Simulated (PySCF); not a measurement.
A survey of $^{33}$S NMR shifts

- NMR shieldings at PBE0/pcSseg-1/GIAO
- GFN2-xTB structure
- code: PySCF
- in vacuum, no relativistic terms, equivalent nuclei averaged, a single conformation

Shieldings were converted by a linear fit to measured shifts: $^{33}$S (scatter 33.3 ppm rms vs sulfate, solution or neat liquid). A few per cent of atoms miss by over 2 rms, more outside the fitted compound classes.

Problem. Give the $^{33}$S shifts of `CSc1ccpc(F)n1`, `C=C(SC)[C@H](C)[SiH2]N`.

Solution. 
| compound | environment | δ (ppm) |
| --- | --- | --- |
| CSc1ccpc(F)n1 | sulfide sulfur | -247 |
| C=C(SC)[C@H](C)[SiH2]N | sulfide sulfur | -275 |

Problem. Match the shifts -29, -207, -286, -530 ppm to `CSc1pccn1C`, `C[C@@H]1CS[C@@](C)(C(=O)O)C1`, `C=C(C)CN(C)[SiH2]S`, `CCC[C@@H](C)C[S@@](C)=O`.

Solution. -29: CCC[C@@H](C)C[S@@](C)=O (sulfoxide sulfur); -207: C[C@@H]1CS[C@@](C)(C(=O)O)C1 (sulfide sulfur); -286: CSc1pccn1C (sulfide sulfur); -530: C=C(C)CN(C)[SiH2]S (sulfur bonded to Si, H).

Timing: 6 timed runs behind this (PBE0/pcSseg-1 NMR shielding; inputs of 14 to 25 atoms) took 29 s to 1.8 min of wall time each (median 53 s), on one thread of various Arm Neoverse and Intel Xeon processors (where recorded). Some hosts were shared, so the times are rough.
